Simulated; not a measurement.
Results of a calculation; reference values are marked as such.
Correlation energies from several functionals, in hartree. Species: Cr+ [Ar] 3d5; Fr [Rn] 7s1. Level of theory: non-relativistic Kohn-Sham, PBE, spin-polarised, spherical densities, point nucleus (a radial shooting solver on a logarithmic mesh with Libxc functionals). Every spin shell is full or empty, so the densities are truly spherical. Functionals are evaluated on that one density, not self-consistently.

functional	Cr+	Fr
PW92	-1.9208	-9.0781
VWN5	-1.9306	-9.1140
Wigner	-1.1104	-4.6666
Chachiyo	-1.8838	-8.9815
PBEsol	-1.1263	-6.0040
LYP	-1.0069	-4.7038
AM05	-1.7608	-8.5643
revTPSS	-0.99751	-5.4103
SCAN	-0.97943	-5.3982

Timing: of two timed runs behind this, the shorter needed 0.11 s of wall time and the longer 0.24 s, on one thread (processor not recorded).
